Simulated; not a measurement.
Reactions of `[NH2][AlH][CH]1CC1`.

Isolated molecules relaxed with PBE0-D4/def2-TZVP; ΔE leaves out vibrations. CCSD(T)/CBS adds triple-zeta CCSD(T) − MP2 to the extrapolated MP2 energy (def2 sets, frozen cores). This one scheme is used for every species, atoms too. No spin–orbit coupling; open shells (•) take unrestricted orbitals. Spin–orbit coupling would lower the free atoms: a little for Al, C. For Se outer-core shells are correlated without core-valence functions, so the limit isn't a true one: a few kJ/mol of doubt a bond, and 10 to 20 or more in all where bonds break to atoms. Scalar relativity is left out up to krypton. Each species was taken in one conformer, which may not be the lowest.

(1) Order these by ΔE at CCSD(T)/CBS, lowest first. (Estimate.)
A. `[NH2][AlH][CH]1CC1` + H–F → `FC1CC1` + `[NH2][AlH2]`
B. `[NH2][AlH][CH]1CC1` + H₂Se → `[NH2][AlH][SeH]` + `C1CC1`
C. `[NH2][AlH][CH]1CC1` → `C=[N][AlH][CH2]C`
D. `[NH2][AlH][CH]1CC1` + `C#[C][AlH][CH3]` → `[CH3][AlH][CH]1CC1` + `C#[C][AlH][NH2]`
E. `[NH2][AlH][CH]1CC1` → Al• + 3 C• + 8 H• + N•
F. `[NH2][AlH][CH]1CC1` + HCl → `[NH2][AlH][Cl]` + `C1CC1`
G. `[NH2][AlH][CH]1CC1` → `C/C=[C](\N)[AlH2]`
H. `[NH2][AlH][CH]1CC1` + `NC[SiH2][SiH2]Cl` → `[NH2][AlH][SiH2][SiH2]Cl` + `NCC1CC1`

Largest T1 diagnostic: 0.018, for Al•.

Answers

(1) F (-1.74 eV), B (-1.27 eV), H (-0.13 eV), D (-0.03 eV), C (+0.37 eV), A (+0.94 eV), G (+1.16 eV), E (+50.37 eV).

Wall-clock times of runs on species here (2 to 14 atoms): PBE0-D4/def2-TZVP relaxation (17 runs), 0.65 to 80 s each; PBE0-D4/def2-TZVP vibrational analysis (13 runs), 1.2 s to 3.2 min each. They ran on 2 to 4 threads of various AMD EPYC, Arm Neoverse and Intel Xeon processors (where recorded). Some hosts were shared with other jobs. The program was a development build.
